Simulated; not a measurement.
Gas-phase electronic energies from the program, PBE0-D4/def2-TZVP geometries. CCSD(T)/CBS is the MP2 limit (def2-TZVPP, def2-QZVPP) plus CCSD(T) − MP2 in def2-TZVPP, frozen cores. DFT in def2-TZVPP. Each species was taken in one conformer, which may not be the lowest.

Reaction (redistribution): `BN([SiH3])[SiH2]C` + `C[N]1[CH2][AlH]1` → `[SiH3][N]1[CH2][AlH]1` + `BN(C)[SiH2]C`

```tsv
level	ΔE (kcal/mol)
ωB97X-V	-3.3
HF/def2-SVP	-3.3
```

Problem. What does CCSD(T)/CBS give? (Estimate.)

Solution. The calculation gave: -3.3 kcal/mol. The listed levels differ from it by 0.0, 0.0 kcal/mol.

Largest T1 diagnostic among the species: 0.015.

Leaving LDA and LC-ωPBE aside and taking each functional with its dispersion term where it has one, the values, not all of them listed here, spread over 0.9 kcal/mol, from B2PLYP to PBE-D4. At CCSD(T), def2-SVP lies +1.0 kcal/mol from the extrapolated value and def2-TZVPP +0.0 kcal/mol.

CCSD(T)/CBS has its own doubt, a few kJ/mol and more with outer-core shells, so smaller differences from it don't rank the levels.

Wall times of runs on species here: PBE0-D4/def2-TZVP vibrational analysis (4 runs), 90 s to 3.4 min each. They ran on 2 to 4 threads of various AMD EPYC and Arm Neoverse processors, plus one NVIDIA H100 GPU for one of the runs. Shared hosts and GPUs; development build.
